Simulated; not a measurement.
(Me)3Hf-S-SiH3 (C3H12HfSSi). Charge 0, multiplicity 1. Geometry B3LYP-D4/def2-SVP.

```xyz
18

Hf   -0.319    0.415   -0.082
C     1.321    0.276   -1.569
C    -1.733    1.921   -0.874
C    -1.410   -1.516   -0.087
S     0.469    1.082    2.179
Si    1.705   -0.664    2.336
H     1.502   -0.766   -1.891
H     1.051    0.860   -2.471
H     2.280    0.678   -1.193
H    -2.122    1.629   -1.868
H    -1.251    2.911   -0.986
H    -2.605    2.052   -0.204
H    -1.602   -1.909    0.928
H    -0.864   -2.298   -0.647
H    -2.394   -1.382   -0.579
H     1.294   -1.530    3.474
H     1.534   -1.451    1.067
H     3.145   -0.308    2.465
```

In the def2 sets Hf takes a core potential; there is no spin–orbit coupling.

Estimate the orbital energies around the gap (eV) with PBE-D4/def2-TZVP, r2SCAN-D4/def2-TZVP, PBE0-D4/def2-SVP, PBE0-D4/def2-TZVPD, CAM-B3LYP-D4/def2-TZVP.


```
orbital  PBE-D4/def2-TZVP  r2SCAN-D4/def2-TZVP  PBE0-D4/def2-SVP  PBE0-D4/def2-TZVPD  CAM-B3LYP-D4/def2-TZVP
 HOMO−9             -9.41                -9.79            -10.87              -10.91                  -12.38
 HOMO−8             -9.24                -9.62            -10.68              -10.72                  -12.16
 HOMO−7             -9.13                -9.51            -10.58              -10.57                  -12.03
 HOMO−6             -8.86                -9.25            -10.28              -10.28                  -11.75
 HOMO−5             -8.41                -8.75             -9.68               -9.66                  -10.94
 HOMO−4             -7.29                -7.56             -8.52               -8.55                   -9.89
 HOMO−3             -6.77                -7.05             -8.00               -8.04                   -9.37
 HOMO−2             -6.55                -6.84             -7.78               -7.80                   -9.15
 HOMO−1             -6.35                -6.65             -7.64               -7.67                   -9.07
   HOMO             -6.17                -6.46             -7.34               -7.42                   -8.72
   LUMO             -2.08                -1.82             -1.13               -1.18                   -0.05
 LUMO+1             -1.81                -1.55             -0.83               -0.91                    0.25
 LUMO+2             -1.31                -1.09             -0.40               -0.54                    0.50
 LUMO+3             -0.86                -0.61              0.14               -0.25                    0.72
 LUMO+4             -0.75                -0.42              0.18               -0.15                    0.92
 LUMO+5             -0.65                -0.31              0.30                0.04                    1.05
```

Wall time of the runs with 18 atoms in the input: PBE0-D4/def2-SVP single point, 3.3 s; PBE-D4/def2-TZVP single point, 4 s; CAM-B3LYP-D4/def2-TZVP single point, 7.5 s; r2SCAN-D4/def2-TZVP single point, 8.5 s; PBE0-D4/def2-TZVPD single point, 10 s. They ran on 4 threads of Arm Neoverse V2. Launch command: `dft run in.yaml --threads 4 --pin off --events-out ev --progress --plain --max-ram 4787MiB`. Each time covers all that its run computed. The hosts were shared, so the times are rough. The program was a development build.
